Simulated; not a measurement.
All-electron atom: Fm XLIII in [Kr] 4d10 4f12.

Calculated with a radial shooting solver on a logarithmic mesh with Libxc functionals: scalar-relativistic Kohn-Sham, SCAN, spin-polarised, spherical densities, finite nucleus; open shells are filled with parallel spins first (spin-orbit coupling, left out, can overturn this in heavy ions); meta-GGA in the generalised Kohn-Sham scheme; Fermi nuclear charge, rms radius 5.89 fm (estimated from 0.836 A^(1/3) + 0.57 fm).

Energy parts (eV):
total: -917503.43
kinetic: 1126176.24
electron-nucleus: -2268109.51
Hartree: 237694.28
exchange-correlation: -13264.44

Orbitals (lengths in bohr, moments of r in powers of bohr; r(max) is where P^2 peaks):
orbital  occ.  eigenvalue (eV)  <1/r>    r(max)
1s up       1        -144316.3  143.8  0.006917
1s down     1        -144316.3  143.8  0.006917
2s up       1        -29207.11  33.99   0.04221
2s down     1        -29206.88  33.99   0.04221
2p up       3        -23785.28  26.93   0.03706
2p down     3        -23785.06  26.93   0.03705
3s up       1        -8726.214  12.44    0.1201
3s down     1        -8723.611  12.45    0.1201
3p up       3        -7241.733  10.50    0.1249
3p down     3        -7238.577  10.50    0.1249
3d up       5        -6119.302  9.624    0.1027
3d down     5        -6116.468  9.627    0.1027
4s up       1        -3399.218  5.546    0.2644
4s down     1        -3393.554  5.543    0.2645
4p up       3        -2901.835  4.809    0.2852
4p down     3        -2896.593  4.804    0.2853
4d up       5        -2464.371  4.381    0.2856
4d down     5        -2459.149  4.376    0.2857
4f up       7        -2037.272  4.077    0.2406
4f down     5        -2031.309  4.074    0.2407

The highest occupied level is 4f down at -2031.3 eV. The spin density at the nucleus is -81.4 e/bohr^3 (1s -0.1, 2s -22.4, 3s -139.5, 4s 80.6). The density falls to 0.001 e/bohr^3 at r = 0.94 bohr. Spin moment in Bohr magnetons: 2. The electron density at the nucleus is 1.364e+07 e/bohr^3 (large components only). Summed over all electrons, <r^2> = 3.304 bohr^2, which gives a Langevin (diamagnetic) susceptibility term of -2.62 x 10^-6 cm^3/mol.

The run behind this took 0.22 s on one thread (processor not recorded).
